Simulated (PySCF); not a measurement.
## How methods differ on the ionisation energy of Fr⁷⁵⁺

Fr⁷⁵⁺ [Ne] 3s2 (1S) → Fr⁷⁶⁺ [Ne] 3s1 (2S), as a difference of total energies. Calculation: PySCF 2.14, in an even-tempered Gaussian basis (16 s from 26 bohr⁻², ratio 2.5; 12 p from 34 bohr⁻², ratio 2.5; 4 d from 120 bohr⁻², ratio 2.7; 4 f from 180 bohr⁻², ratio 2.7); the spin-free X2C one-electron Hamiltonian (Gaussian nucleus). Correlated levels: outer shells: 1s2 frozen; virtual orbitals above 40 to 60 times the deepest correlated orbital energy dropped. The calculations carry no spin-orbit coupling.

```
                method  ionisation energy (eV)
                   UHF                 10429.3
    MP2 (outer shells)                 10432.4
SCS-MP2 (outer shells)                 10432.8
   CCSD (outer shells)                 10432.6
CCSD(T) (outer shells)                 10432.6
```

Problem. How much does correlation contribute at CCSD(T) (outer shells)?

Solution. 10432.6 − (10429.3) = 3.3 eV, measured against UHF.

Breit and QED terms and the two-electron picture change are absent.

For comparison: 10420 ± 100 eV (theoretical estimate listed by NIST; NIST Atomic Spectra Database, ionization energies).
